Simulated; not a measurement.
Results of a calculation; reference values are marked as such.
All-electron atom: Ts in [Rn] 5f14 6d10 7s1 7p6 (a chosen configuration; the ground configuration is not known).

Code: a radial shooting solver on a logarithmic mesh with Libxc functionals. Model: Dirac Kohn-Sham, BP86, spin-unpolarised, spherical densities, point nucleus.

Energy parts (eV):
| part | energy |
|---|---|
| total | -1465170.54 |
| kinetic | 2315567.70 |
| electron-nucleus | -4269273.10 |
| Hartree | 509823.68 |
| exchange-correlation | -21288.82 |

Orbitals (lengths in bohr, moments of r in powers of bohr):
orbital  occ.  eigenvalue (eV)      <r^2>
1s1/2       2        -219156.5  0.0001162
2s1/2       2        -45624.20   0.001642
2p1/2       2        -44179.08   0.001042
2p3/2       4        -29991.93   0.002199
3s1/2       2        -12347.74    0.01106
3p1/2       2        -11725.85   0.009654
3p3/2       4        -8262.198    0.01570
3d3/2       4        -7441.332    0.01142
3d5/2       6        -6894.184    0.01291
4s1/2       2        -3617.669    0.04990
4p1/2       2        -3326.531    0.04844
4p3/2       4        -2324.572    0.07240
4d3/2       4        -1921.036    0.06815
4d5/2       6        -1770.187    0.07469
4f5/2       6        -1242.694    0.06295
4f7/2       8        -1197.674    0.06578
5s1/2       2        -991.9155     0.1902
5p1/2       2        -862.4340     0.1969
5p3/2       4        -566.0883     0.2889
5d3/2       4        -392.2151     0.3193
5d5/2       6        -352.3660     0.3495
6s1/2       2        -209.1116     0.7452
6p1/2       2        -160.2453     0.8360
5f5/2       6        -144.2477     0.4442
5f7/2       8        -135.1190     0.4650
6p3/2       4         -90.8702      1.303
6d3/2       4         -35.8567      1.926
6d5/2       6         -29.5584      2.188
7s1/2       1         -26.0381      3.826
7p1/2       2         -13.7984      5.310
7p3/2       4          -5.5011      10.62

The highest occupied level is 7p3/2 at -5.501 eV. Summed over all electrons, <r^2> = 100.2 bohr^2, which gives a Langevin (diamagnetic) susceptibility term of -79.3 x 10^-6 cm^3/mol. The density falls to 0.001 e/bohr^3 at r = 4.94 bohr.

The calculation behind this took 0.35 s of wall time on one thread (processor not recorded).
